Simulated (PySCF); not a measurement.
# How methods differ on the excitation energy of At+

At+ [Xe] 4f14 5d10 6s2 6p4 (3P) → At+ [Xe] 4f14 5d10 6s1 6p5 (3P), as a difference of total energies. Calculation: PySCF 2.14, in x2c-QZVPPall (16s10p9d6f1g, 142 functions); the spin-free X2C one-electron Hamiltonian (Gaussian nucleus). Correlated levels: valence: [Xe] 4f14 5d10 frozen; valence and next inner shell: [Kr] 4d10 4f14 frozen. The calculations carry no spin-orbit coupling.

| method | excitation energy (cm⁻¹) |
| --- | --- |
| UHF | 114900 |
| LDA | 108200 |
| PBE | 107490 |
| PBE0 | 109640 |
| r2SCAN | 109120 |
| ROHF | 115200 |
| MP2 (valence) | 107680 |
| SCS-MP2 (valence) | 106610 |
| MP2 (valence and next inner shell) | 107060 |
| SCS-MP2 (valence and next inner shell) | 105900 |

Spin-orbit coupling is strong in these open shells (close to jj coupling). The scalar numbers leave it out and a first-order estimate fails, so it can dominate the gap to the real levels.
